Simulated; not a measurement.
The numbers below are computed, except where a source is named.
All-electron atom: U35+ in [Kr] 4d10 4f11. Code: a radial shooting solver on a logarithmic mesh with Libxc functionals. Model: Dirac Kohn-Sham, PBEsol, spin-unpolarised, spherical densities, finite nucleus; open shells fill j = l - 1/2 first; Fermi nuclear charge, rms radius 5.8571 fm.

Unscreened Slater integrals over Kohn-Sham orbitals (eV). Large and small components are both included.

F0(4f7/2,4f7/2): 74.728
F2(4f7/2,4f7/2): 39.374
F4(4f7/2,4f7/2): 25.636
F6(4f7/2,4f7/2): 18.737
F0(4f7/2,4f5/2): 75.205
F2(4f7/2,4f5/2): 39.555
F4(4f7/2,4f5/2): 25.738
G2(4f7/2,4f5/2): 39.162
G4(4f7/2,4f5/2): 25.494
G6(4f7/2,4f5/2): 18.632
F0(4f7/2,4d5/2): 71.929
F2(4f7/2,4d5/2): 35.877
F4(4f7/2,4d5/2): 23.293
G1(4f7/2,4d5/2): 37.839
G3(4f7/2,4d5/2): 25.716
G5(4f7/2,4d5/2): 18.775
F0(4f7/2,4d3/2): 73.003
F2(4f7/2,4d3/2): 36.584
G3(4f7/2,4d3/2): 26.437
G5(4f7/2,4d3/2): 19.243
F0(4f5/2,4f5/2): 75.696
F2(4f5/2,4f5/2): 39.753
F4(4f5/2,4f5/2): 25.853
F0(4f5/2,4d5/2): 72.342
F2(4f5/2,4d5/2): 35.891
F4(4f5/2,4d5/2): 23.240
G1(4f5/2,4d5/2): 37.459
G3(4f5/2,4d5/2): 25.473
G5(4f5/2,4d5/2): 18.600
F0(4f5/2,4d3/2): 73.439
F2(4f5/2,4d3/2): 36.624
G1(4f5/2,4d3/2): 39.226
G3(4f5/2,4d3/2): 26.489
F0(4d5/2,4d5/2): 70.508
F2(4d5/2,4d5/2): 35.958
F4(4d5/2,4d5/2): 24.369
F0(4d5/2,4d3/2): 71.468
F2(4d5/2,4d3/2): 36.334
G2(4d5/2,4d3/2): 36.063
G4(4d5/2,4d3/2): 24.449
F0(4d3/2,4d3/2): 72.485
F2(4d3/2,4d3/2): 36.807

Run time: the run behind this needed 0.1 s of wall time on one thread (processor not recorded).
